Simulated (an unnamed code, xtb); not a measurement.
**CH3AlFO2: 7 structures ranked**

7 gas-phase structures of CH3AlFO2, found in a search over its isomers (lower ones may exist). Each was relaxed with GFN2-xTB; where two conformers were screened, the lower at r2SCAN-D4/def2-SVP//GFN2-xTB is listed:

A. `[F][Al@@H-]1[O][CH][OH+]1`, a doublet
B. `[CH2][O][Al]([OH])[F]`, a doublet
C. `[OH][Al][O]CF`, a doublet
D. a doublet given by its coordinates
E. a doublet given by its coordinates
F. `OC[O][Al][F]`, a doublet
G. `O[CH][O][AlH][F]`, a doublet

E (Å):

```xyz
8

C    -2.9423    1.4180    0.2372
Al   -2.8259   -0.2846    1.4870
F    -2.5135   -1.7918    0.9014
O    -2.3340    0.2330    2.9650
O    -4.0003    0.6277    0.6012
H    -1.9010    0.0787    3.7902
H    -2.8184    2.3383    0.7999
H    -2.7572    1.4727   -0.8308
```

Close contacts (Å): C1–Al2 2.12, C1–O5 1.37, Al2–F3 1.65, Al2–O4 1.64, Al2–O5 1.73, C1–H7 1.09, C1–H8 1.09, O4–H6 0.94.

D (Å):

```yaml
atoms:
  - { symbol: C, position_ang: [0.4408, -0.8530, 0.2850] }
  - { symbol: Al, position_ang: [0.9825, 1.2237, 0.3899] }
  - { symbol: F, position_ang: [0.4137, 2.0275, -0.9393] }
  - { symbol: O, position_ang: [-0.2160, -1.3189, -0.7970] }
  - { symbol: O, position_ang: [1.6892, -0.3376, 0.0841] }
  - { symbol: H, position_ang: [0.1166, -0.8604, -1.5852] }
  - { symbol: H, position_ang: [0.3129, -1.5092, 1.1404] }
  - { symbol: H, position_ang: [1.2473, 1.8429, 1.7246] }
```

Close contacts (Å): C1–Al2 2.15, C1–O4 1.35, C1–O5 1.37, Al2–F3 1.65, Al2–O5 1.74, C1–H7 1.09, Al2–H8 1.50, O4–H6 0.97.

Estimate their order in r2SCAN-D4/def2-SVP//GFN2-xTB energy at these geometries, lowest first.

Calculated order at r2SCAN-D4/def2-SVP//GFN2-xTB: B (0.000), E (0.067), A (1.056), D (1.271), G (1.495), F (1.551), C (2.011) eV.

Energies above the lowest of each column, in eV; the last columns are at r2SCAN-D4/def2-SVP geometries and were run for some of them only (a dash: not run or not comparable):

```csv
structure,GFN2-xTB,HF/STO-3G,r2SCAN-D4/def2-SVP//GFN2-xTB,r2SCAN-D4/def2-SVP,CCSD(T)/def2-SVP + ΔMP2/def2-TZVPP
B,0.000,0.847,0.000,0.000,0.000
E,0.394,0.538,0.067,0.087,0.099
A,0.759,0.000,1.056,–,–
D,1.035,1.052,1.271,–,–
G,0.923,1.345,1.495,–,–
F,0.491,3.428,1.551,–,–
C,0.863,3.915,2.011,–,–
```

CCSD(T)/def2-SVP + ΔMP2/def2-TZVPP puts B lowest of those it was run on; HF/STO-3G picks A. Some further structures that were screened fall inside this span and aren't listed. Flexible structures stand in one conformer each, not always the lowest. Frequencies (r2SCAN-D4/def2-SVP) were run for B, E alone. Open shells are spin-unrestricted. ΔMP2 is the change of the MP2 energy from the smaller to the larger basis.

Over these structures GFN2-xTB departs from r2SCAN-D4/def2-SVP//GFN2-xTB by 0.429 eV on average once a common shift is removed. The r2SCAN-D4/def2-SVP//GFN2-xTB energy: about 1.4 s on a shared host (unnamed code, xtb 6.7.1).

Hardware used for the timed runs behind this: 2 threads of Intel Xeon 6975P-C (Granite Rapids). The machines were shared with other jobs. The unnamed code was a development build.
